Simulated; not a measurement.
Input (PBE0/def2-TZVP):

Input:
```yaml
crystal:
  periodic: [false, false, false]
  atoms:
    - {symbol: Se, position_ang: [-0.00483803, -0.00060100, 0.68657595]}
    - {symbol: Cl, position_ang: [1.11237023, 1.27416554, -0.67765679]}
    - {symbol: Cl, position_ang: [-1.10269418, -1.27296353, -0.69549512]}
basis:
  gaussian:
    orbitals: def2-TZVP
hamiltonian:
  xc: {name: PBE0}
relax: {f_tol: 0.003, max_steps: 100}
```

Output:

```
Functional definition: PBE0
integrals: 0.05 GiB planned
948 factors; their error is unknown
mean field: 0.48 GiB planned
mean field evaluation 1: about -90378.9218 eV, gradient 1.6e1 eV
mean field evaluation 2: about -90378.1722 eV, gradient 2.5e1 eV
mean field evaluation 4: about -90379.4555 eV, gradient 5.3e-1 eV
mean field evaluation 8: about -90379.9459 eV, gradient 7.1e-2 eV
mean field evaluation 16: about -90379.9459 eV, gradient 1.2e-5 eV
mean field -90379.94593462 eV, -3321.4017513697 hartree, gradient 1.2e-5 eV, S^2 0.000000; 0 other end points of the search recorded, 0 dependent functions left out
the calculation of the forces begins
reference -90379.94595717 eV, -3321.4017521982 hartree; 34, 34 occupied and 88, 88 virtual orbitals, 948 factors
relax step   1: F+E_penalty+E_count = -90379.94593462 eV  Δ(F+E_penalty+E_count) = +0.000e0 eV  max|allowed force component| = 5.927e-1 eV/Å  Δτ_max = 0.0000 Å  (28 SCF iters, accepted)
these checks for a lower state are left out or cut short: starts, cluster_reference, orbital_swaps, neighbouring_geometries, increment
integrals: 0.05 GiB planned
948 factors; their error is unknown
mean field: 0.48 GiB planned
mean field -90379.96000484 eV, -3321.4022684407 hartree, gradient 2.7e-5 eV, S^2 0.000000; 0 other end points of the search recorded, 0 dependent functions left out
the calculation of the forces begins
reference -90379.96002723 eV, -3321.4022692634 hartree; 34, 34 occupied and 88, 88 virtual orbitals, 948 factors
relax step   2: F+E_penalty+E_count = -90379.96000484 eV  Δ(F+E_penalty+E_count) = -1.407e-2 eV  max|allowed force component| = 6.833e-2 eV/Å  Δτ_max = 0.0260 Å  (32 SCF iters, accepted)
these checks for a lower state are left out or cut short: starts, cluster_reference, orbital_swaps, neighbouring_geometries, increment
integrals: 0.05 GiB planned
948 factors; their error is unknown
mean field: 0.48 GiB planned
mean field evaluation 32: about -90379.9602 eV, gradient 2.7e-5 eV
mean field -90379.96015459 eV, -3321.4022739437 hartree, gradient 2.7e-5 eV, S^2 0.000000; 0 other end points of the search recorded, 0 dependent functions left out
the calculation of the forces begins
reference -90379.96017699 eV, -3321.4022747671 hartree; 34, 34 occupied and 88, 88 virtual orbitals, 948 factors
relax step   3: F+E_penalty+E_count = -90379.96015459 eV  Δ(F+E_penalty+E_count) = -1.497e-4 eV  max|allowed force component| = 1.122e-2 eV/Å  Δτ_max = 0.0050 Å  (33 SCF iters, accepted)
these checks for a lower state are left out or cut short: starts, cluster_reference, orbital_swaps, neighbouring_geometries, increment
integrals: 0.05 GiB planned
948 factors; their error is unknown
mean field: 0.48 GiB planned
mean field -90379.96016460 eV, -3321.4022743116 hartree, gradient 2.7e-5 eV, S^2 0.000000; 0 other end points of the search recorded, 0 dependent functions left out
the calculation of the forces begins
reference -90379.96018699 eV, -3321.4022751347 hartree; 34, 34 occupied and 88, 88 virtual orbitals, 948 factors
relax step   4: F+E_penalty+E_count = -90379.96016460 eV  Δ(F+E_penalty+E_count) = -1.001e-5 eV  max|allowed force component| = 1.026e-4 eV/Å  Δτ_max = 0.0012 Å  (34 SCF iters, accepted)
integrals: 0.05 GiB planned
948 factors; their error is unknown
mean field: 0.48 GiB planned
mean field -90379.96016460 eV, -3321.4022743116 hartree, gradient 2.7e-5 eV, S^2 0.000000; 1 other end points of the search recorded, 0 dependent functions left out
the calculation of the forces begins
reference -90379.96018699 eV, -3321.4022751347 hartree; 34, 34 occupied and 88, 88 virtual orbitals, 948 factors
Total energy: -90379.96018699 eV, -3321.4022751347 hartree
Atom 0 at    -0.004763    -0.000592     0.675961 Å, force    -0.000001    -0.000000     0.000103 eV/Å
Atom 1 at     1.096711     1.256197    -0.672475 Å, force     0.000073     0.000083    -0.000051 eV/Å
Atom 2 at    -1.087109    -1.255004    -0.690062 Å, force    -0.000072    -0.000083    -0.000052 eV/Å
Dipole moment:    -0.001460    -0.000181     0.207207 e Å
```
